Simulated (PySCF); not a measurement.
## Steps of a relaxation of [Re(Cp)(CO)2]2+

[Re(Cp)(CO)2]2+ (triplet). PySCF 2.14.0, UKS r2SCAN, Re def2-SVP with ECP60, C def2-SVP, H def2-SVP, O def2-SVP; non-relativistic Hamiltonian with scalar-relativistic core potentials where named; density fitting; no spin-orbit coupling. Origin of the start: template. Columns: position (Å) and force (eV/Å). Energies are counted from the last step; some of the 26 steps are shown. Forces carry noise of the integration grid, about 0.01 to 0.03 eV/Å.

Run from Python with OMP_NUM_THREADS=4. Where DIIS fails, smearing, a level shift and second-order steps follow.
It took 7.9 min on 4 threads of Arm Neoverse V2 (shared host), from the converged density of the start.

```xyz
15
step 0  E = 1.269 eV
Re    0.0000    0.0000   -0.0526     0.00    0.37   -3.50
C     0.0000    1.2100    1.6882     0.00    0.45    1.17
C    -1.1508    0.3739    1.6882    -1.83   -0.23    1.86
C    -0.7112   -0.9789    1.6882    -1.13   -0.15    1.84
C     0.7112   -0.9789    1.6882     1.13   -0.15    1.84
C     1.1508    0.3739    1.6882     1.83   -0.23    1.86
H     0.0000    2.3000    1.7382     0.00    0.29   -0.35
H    -2.1874    0.7107    1.7382    -0.15   -0.01   -0.02
H    -1.3519   -1.8607    1.7382    -0.19   -0.17   -0.26
H     1.3519   -1.8607    1.7382     0.19   -0.17   -0.26
H     2.1874    0.7107    1.7382     0.15   -0.01   -0.02
C     1.4544    0.0000   -1.3521     3.28    0.00   -3.63
O     2.3120    0.0000   -2.1183    -1.47    0.00    1.55
C    -1.4544    0.0000   -1.3521    -3.28    0.00   -3.63
O    -2.3120    0.0000   -2.1183     1.47    0.00    1.55
```

```xyz
15
step 8  E = 0.013 eV
Re    0.0000   -0.0045   -0.1432     0.00   -0.05    0.12
C     0.0000    1.1933    1.7501     0.00   -0.01   -0.03
C    -1.1814    0.3575    1.8164     0.01    0.00    0.00
C    -0.7304   -0.9800    1.8314     0.00    0.00    0.01
C     0.7304   -0.9800    1.8314     0.00    0.00    0.01
C     1.1814    0.3575    1.8164    -0.01    0.00    0.00
H     0.0000    2.2908    1.6922     0.00   -0.02   -0.01
H    -2.2207    0.7000    1.8462     0.01    0.00   -0.02
H    -1.3650   -1.8754    1.8331     0.02    0.02   -0.01
H     1.3650   -1.8754    1.8331    -0.02    0.02   -0.01
H     2.2207    0.7000    1.8462    -0.01    0.00   -0.02
C     1.4782    0.0249   -1.5835     0.11    0.02   -0.04
O     2.3305    0.0332   -2.3239    -0.08    0.00    0.03
C    -1.4782    0.0249   -1.5835    -0.11    0.02   -0.04
O    -2.3305    0.0332   -2.3239     0.08    0.00    0.03
```

```xyz
15
step 17  E = 0.000 eV
Re    0.0000   -0.1607   -0.1429     0.00    0.02   -0.17
C     0.0000    1.1523    1.6204     0.00    0.01    0.00
C    -1.1824    0.3245    1.7697     0.00   -0.02    0.02
C    -0.7274   -1.0041    1.9148    -0.03   -0.02    0.03
C     0.7274   -1.0041    1.9148     0.03   -0.02    0.03
C     1.1824    0.3245    1.7697     0.00   -0.02    0.02
H     0.0000    2.2399    1.4673     0.00    0.02    0.00
H    -2.2223    0.6670    1.7750     0.01    0.00   -0.02
H    -1.3613   -1.8960    1.9971     0.01    0.02   -0.01
H     1.3613   -1.8960    1.9971    -0.01    0.02   -0.01
H     2.2223    0.6670    1.7750    -0.01    0.00   -0.02
C     1.4843    0.0807   -1.5687     0.06    0.00    0.00
O     2.3423    0.2122   -2.2912    -0.10   -0.01    0.07
C    -1.4843    0.0807   -1.5687    -0.06    0.00    0.00
O    -2.3423    0.2122   -2.2912     0.10   -0.01    0.07
```

Where does the relaxation end?

It converges at step 25 in Cs:
```xyz
15
step 25  E = 0
Re    0.0000   -0.2167   -0.1497
C     0.0000    1.1356    1.5710
C    -1.1821    0.3114    1.7490
C    -0.7269   -1.0114    1.9418
C     0.7269   -1.0114    1.9418
C     1.1821    0.3114    1.7490
H     0.0000    2.2187    1.3863
H    -2.2218    0.6534    1.7366
H    -1.3608   -1.8994    2.0517
H     1.3608   -1.8994    2.0517
H     2.2218    0.6534    1.7366
C     1.4806    0.0960   -1.5511
O     2.3372    0.2812   -2.2626
C    -1.4806    0.0960   -1.5511
O    -2.3372    0.2812   -2.2626
```

How did the contacts change?


```json
{"contact": "Re1–C4 (Cp)", "start (Å)": "2.120", "end (Å)": "2.353"}
{"contact": "Re1–C12 (CO)", "start (Å)": "1.950", "end (Å)": "2.063"}
{"contact": "Re1–C14 (CO)", "start (Å)": "1.950", "end (Å)": "2.063"}
{"contact": "Re1–C2 (Cp)", "start (Å)": "2.120", "end (Å)": "2.188"}
```


No frequency check is given that shows the relaxed geometry to be a minimum. Open shells may have lower solutions than the one found.
